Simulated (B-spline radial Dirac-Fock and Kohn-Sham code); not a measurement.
Auger parameter of thorium: the K level and its strongest K-LL line

These are calculated numbers from a radial B-spline solver; the model is multi-electron Dirac-Fock with separately optimised hole states, Breit and Lamb-shift corrections added in first order. The modified Auger parameter α′ is the binding energy plus the kinetic energy of the Auger electron; it does not depend on the energy zero. For free ions it tends to fall with charge, since less charge screens the final holes.

```
            species           configuration  binding 1s (eV)  Auger line  kinetic (eV)   α′ (eV)
                 Th            [Rn] 6d2 7s2         109650.9    L2L3 J=2       73305.4  182956.3
                 Th        [Rn] 6d2 7s1 7p1         109652.1    L2L3 J=2       73304.2  182956.3
                 Th            [Rn] 6d3 7s1         109649.4    L2L3 J=2       73307.6  182957.0
                Th⁺            [Rn] 6d1 7s2         109659.3    L2L3 J=2       73295.2  182954.6
                Th⁺        [Rn] 5f1 6d1 7s1         109652.8    L2L3 J=2       73303.8  182956.6
 Th⁺ (Watson 2.4 Å)            [Rn] 6d1 7s2         109653.8    L2L3 J=2       73301.1  182954.8
               Th²⁺            [Rn] 5f1 6d1         109660.1    L2L3 J=2       73295.5  182955.6
  Th²⁺ (Watson 3 Å)            [Rn] 5f1 6d1         109650.5    L2L3 J=2       73305.1  182955.6
               Th³⁺                [Rn] 5f1         109670.2    L2L3 J=2       73283.9  182954.1
Th³⁺ (Watson 1.6 Å)                [Rn] 5f1         109644.6    L2L3 J=2       73310.6  182955.2
               Th⁴⁺  [Xe] 4f14 5d10 6s2 6p6         109686.5    L2L3 J=2       73264.9  182951.4
Th⁴⁺ (Watson 2.2 Å)  [Xe] 4f14 5d10 6s2 6p6         109660.4    L2L3 J=2       73291.1  182951.4
Th⁴⁺ (Watson 2.4 Å)  [Xe] 4f14 5d10 6s2 6p6         109662.5    L2L3 J=2       73288.9  182951.4
               Th⁵⁺  [Xe] 4f14 5d10 6s2 6p5         109701.9    L2L3 J=2       73248.9  182950.9
               Th⁶⁺  [Xe] 4f14 5d10 6s2 6p4         109718.0    L2L3 J=2       73232.4  182950.4
               Th⁷⁺  [Xe] 4f14 5d10 6s2 6p3         109734.8    L2L3 J=2       73215.2  182950.1
```

Timing: 3 of the runs behind this needed 57 to 82 s of wall time each, on one thread of Arm Neoverse V1 or Intel Xeon Platinum 8375C (Ice Lake). The hosts were shared with other jobs.
